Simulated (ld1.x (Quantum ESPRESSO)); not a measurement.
**PBE PAW dataset for carbon (C), scalar-relativistic all-electron reference.**

The input file (ld1.x (Quantum ESPRESSO) 7.5):

```
&input
   title='C', zed=6., rel=1, dft='PBE', iswitch=3,
   config='[He] 2s2 2p2',
   nld=2, rlderiv=3.10, eminld=-3.0, emaxld=5.0, deld=0.02
 /
 &inputp
   pseudotype=3, lpaw=.true., tm=.true., lloc=-2, rcloc=1.85,
   nlcc=.false.,
   which_augfun='BG', rmatch_augfun=1.20,
   file_pseudopw='C.UPF', file_wfcaegen='ae.wfc', file_wfcncgen='nc.wfc', file_beta='beta', file_chi='chi', file_wfcusgen='us.wfc'
 /
4
2S  1  0   2.00   0.00  1.15  1.35  0.0
2S  1  0   0.00  -0.65  1.15  1.35  0.0
2P  2  1   2.00   0.00  2.10  2.85  0.0
2P  2  1   0.00   4.80  2.10  2.85  0.0
 &test
   configts(1)='2s2 2p2'
 /
```

Command:

```bash
ld1.x < C.in > C.out
```

Output (shortened: banner, matrices, multipoles, cross overlaps and the repeated all-electron block are left out):

```
Program LD1 v.7.5
     --------------------------- All-electron run ----------------------------

     C
     scalar relativistic calculation

     atomic number is  6.00
     dft =PBE   lsd =0 sic =0 latt =0  beta=0.20 tr2=1.0E-14
     Exchange-correlation= PBE
                           (   1   4   3   4   0   0   0)
     mesh =1073 r(mesh) = 100.30751 a.u. xmin = -7.00 dx = 0.01250
     1 Ry =  13.60569312 eV, c = 137.03599908

     n l     nl                  e(Ry)          e(Ha)          e(eV)
     1 0     1S 1( 2.00)       -20.0931       -10.0465      -273.3801
     2 0     2S 1( 2.00)        -1.0107        -0.5053       -13.7509
     2 1     2P 1( 2.00)        -0.3885        -0.1942        -5.2856

     final scf error:  9.9E-15 reached in  29 iterations

     Etot =     -75.529950 Ry,     -37.764975 Ha,   -1027.637314 eV

     Ekin =      75.328024 Ry,      37.664012 Ha,    1024.889976 eV
     Encl =    -176.093472 Ry,     -88.046736 Ha,   -2395.873743 eV
     Eh   =      35.391585 Ry,      17.695793 Ha,     481.527051 eV
     Exc  =     -10.156087 Ry,      -5.078043 Ha,    -138.180598 eV

     normalization and overlap integrals

     s(1S/1S) =  1.000000  <r> =   0.2706  <r2> =    0.0993  r(max) =   0.1730
     s(2S/2S) =  1.000000  <r> =   1.5715  <r2> =    2.9912  r(max) =   1.2162
     s(2P/2P) =  1.000000  <r> =   1.7999  <r2> =    4.2589  r(max) =   1.2011

     ------------------------ End of All-electron run ------------------------

     --------------------- Generating PAW atomic setup --------------------

      Generating local potential from pseudized AE potential:
      Matching radius rcloc =   1.8500
      Enforcing V''(0)=0 (lloc=-2)

      Local pseudo, rcloc= 1.837 Estimated cut-off energy=     9.12 Ry

      Computing core charge for PAW:

       r > 0.52 : true rho core
       r < 0.52 : rho core = a sin(br)/r    a=   4.39  b=   5.02

      Integrated core pseudo-charge :   0.64
      Wfc-us  2S rcutus= 1.361  Estimated cut-off energy=    24.59 Ry
      Wfc-us  2S rcutus= 1.361  Estimated cut-off energy=    25.33 Ry
      Wfc-us  2P rcutus= 2.881  Estimated cut-off energy=     9.75 Ry
      Wfc-us  2P rcutus= 2.881  Estimated cut-off energy=    17.85 Ry

     Required augmentation: BG   radius:    1.200000
     Message from routine us2paw:
     WARNING: using Bloechl style augmentation functions is not a good idea, as analytical overlap are not implemented in pwscf: use BESSEL or GAUSS instead.
     Message from routine us2paw:
     WARNING: using Bloechl style augmentation functions is not a good idea, as analytical overlap are not implemented in pwscf: use BESSEL or GAUSS instead.
     Message from routine us2paw:
     WARNING: using Bloechl style augmentation functions is not a good idea, as analytical overlap are not implemented in pwscf: use BESSEL or GAUSS instead.
     Message from routine us2paw:
     WARNING: using Bloechl style augmentation functions is not a good idea, as analytical overlap are not implemented in pwscf: use BESSEL or GAUSS instead.
     [... 1 repeated lines left out ...]
     WARNING: using Bloechl style augmentation functions is not a good idea, as analytical overlap are not implemented in pwscf: use BESSEL or GAUSS instead.
     [... 1 repeated lines left out ...]
     WARNING: using Bloechl style augmentation functions is not a good idea, as analytical overlap are not implemented in pwscf: use BESSEL or GAUSS instead.
     [... 1 repeated lines left out ...]
     WARNING: using Bloechl style augmentation functions is not a good idea, as analytical overlap are not implemented in pwscf: use BESSEL or GAUSS instead.
     [... 1 repeated lines left out ...]
     WARNING: using Bloechl style augmentation functions is not a good idea, as analytical overlap are not implemented in pwscf: use BESSEL or GAUSS instead.
     [... 1 repeated lines left out ...]
     WARNING: using Bloechl style augmentation functions is not a good idea, as analytical overlap are not implemented in pwscf: use BESSEL or GAUSS instead.
     [... 1 repeated lines left out ...]
     WARNING: using Bloechl style augmentation functions is not a good idea, as analytical overlap are not implemented in pwscf: use BESSEL or GAUSS instead.
     [... 1 repeated lines left out ...]
     WARNING: using Bloechl style augmentation functions is not a good idea, as analytical overlap are not implemented in pwscf: use BESSEL or GAUSS instead.
     [... 1 repeated lines left out ...]
     WARNING: using Bloechl style augmentation functions is not a good idea, as analytical overlap are not implemented in pwscf: use BESSEL or GAUSS instead.
     [... 1 repeated lines left out ...]
     WARNING: using Bloechl style augmentation functions is not a good idea, as analytical overlap are not implemented in pwscf: use BESSEL or GAUSS instead.
     [... 1 repeated lines left out ...]
     WARNING: using Bloechl style augmentation functions is not a good idea, as analytical overlap are not implemented in pwscf: use BESSEL or GAUSS instead.
     [... 1 repeated lines left out ...]
     WARNING: using Bloechl style augmentation functions is not a good idea, as analytical overlap are not implemented in pwscf: use BESSEL or GAUSS instead.
     [... 1 repeated lines left out ...]
     WARNING: using Bloechl style augmentation functions is not a good idea, as analytical overlap are not implemented in pwscf: use BESSEL or GAUSS instead.
     [... 1 repeated lines left out ...]
     WARNING: using Bloechl style augmentation functions is not a good idea, as analytical overlap are not implemented in pwscf: use BESSEL or GAUSS instead.
     [... 1 repeated lines left out ...]
     WARNING: using Bloechl style augmentation functions is not a good idea, as analytical overlap are not implemented in pwscf: use BESSEL or GAUSS instead.
     [... 1 repeated lines left out ...]
     WARNING: using Bloechl style augmentation functions is not a good idea, as analytical overlap are not implemented in pwscf: use BESSEL or GAUSS instead.
     [... 1 repeated lines left out ...]
     WARNING: using Bloechl style augmentation functions is not a good idea, as analytical overlap are not implemented in pwscf: use BESSEL or GAUSS instead.
     [... 1 repeated lines left out ...]
     WARNING: using Bloechl style augmentation functions is not a good idea, as analytical overlap are not implemented in pwscf: use BESSEL or GAUSS instead.
     [... 1 repeated lines left out ...]
     WARNING: using Bloechl style augmentation functions is not a good idea, as analytical overlap are not implemented in pwscf: use BESSEL or GAUSS instead.
     Gaussians generated with zeta:    19.599067

     Estimated PAW energy =  -17.765829 Ryd

     ------------------- End of pseudopotential generation -------------------

     Computing logarithmic derivative in   3.08641
     Computing logarithmic derivative in   3.08641
     Computing the partial wave expansion
     R is outside the sphere for l=    0 j= 0.00
     R is outside the sphere for l=    0 j= 0.00
     R is outside the sphere for l=    1 j= 0.00
     R is outside the sphere for l=    1 j= 0.00

     ---------------------- Testing the pseudopotential ----------------------

     C
     scalar relativistic calculation

     atomic number is  6.00   valence charge is  4.00
     dft = SLA  PW   PBX  PBC   lsd =0 sic =0 latt =0  beta=0.20 tr2=1.0E-14
     mesh =1073 r(mesh) = 100.30751 xmin = -7.00 dx = 0.01250

     n l     nl             e AE (Ry)        e PS (Ry)    De AE-PS (Ry)
     1 0     2S   1( 2.00)       -1.01067       -1.01067        0.00000
     2 1     2P   1( 2.00)       -0.38849       -0.38849        0.00000

     eps = 1.3E-17  iter =  4

     Etot =     -75.529950 Ry,     -37.764975 Ha,   -1027.637314 eV
     Etotps =   -17.765833 Ry,      -8.882916 Ha,    -241.716467 eV

     Ekin =      11.490146 Ry,       5.745073 Ha,     156.331395 eV
     Encl =     -27.864949 Ry,     -13.932475 Ha,    -379.121949 eV
     Ehrt =       8.765057 Ry,       4.382529 Ha,     119.254677 eV
     Ecxc =     -10.156086 Ry,      -5.078043 Ha,    -138.180590 eV

     ---------------------- End of pseudopotential test ----------------------
```

Generation and configuration tests took about 2.4 s on one core of a shared server CPU.

Transferability test of the new file with ld1.x, input:

```
&input
   title='C', zed=6., rel=1, dft='PBE', iswitch=2,
   config='[He] 2s2 2p2'
 /
 &test
   file_pseudo='C.UPF', nconf=8,
   configts(1)='2s2 2p2',
   configts(2)='2s2 2p1',
   configts(3)='2s2 2p0',
   configts(4)='2s1 2p0',
   configts(5)='2s1 2p3',
   configts(6)='2s2 2p2.3',
   configts(7)='2s2 2p1.5',
   configts(8)='2s0 2p4'
 /
```

```bash
ld1.x < C.test.in > C.test.out
```

Pseudopotential blocks of its output, shortened (energy terms left out):

```
     ---------------------- Testing the pseudopotential ----------------------

     n l     nl             e AE (Ry)        e PS (Ry)    De AE-PS (Ry)
     1 0     2S   1( 2.00)       -1.01067       -1.01067        0.00000
     2 1     2P   1( 2.00)       -0.38849       -0.38849        0.00000

     eps = 1.4E-17  iter =  4

     Etot =     -75.529949 Ry,     -37.764975 Ha,   -1027.637311 eV
     Etotps =   -17.765833 Ry,      -8.882916 Ha,    -241.716467 eV

     ---------------------- End of pseudopotential test ----------------------

          ---------------------- Testing the pseudopotential ----------------------

     n l     nl             e AE (Ry)        e PS (Ry)    De AE-PS (Ry)
     1 0     2S   1( 2.00)       -1.89321       -1.90747        0.01427  !
     2 1     2P   1( 1.00)       -1.24984       -1.25824        0.00840  !

     eps = 3.8E-15  iter = 21

     Etot =     -74.731642 Ry,     -37.365821 Ha,   -1016.775790 eV
     Etotps =   -16.960129 Ry,      -8.480064 Ha,    -230.754308 eV
     dEtot_ae =       0.798307 Ry
     dEtot_ps =       0.805704 Ry,   Delta E=      -0.007397 Ry

     ---------------------- End of pseudopotential test ----------------------
```

The test run then stopped with an error in new_paw_hamiltonian: “negative rho”.
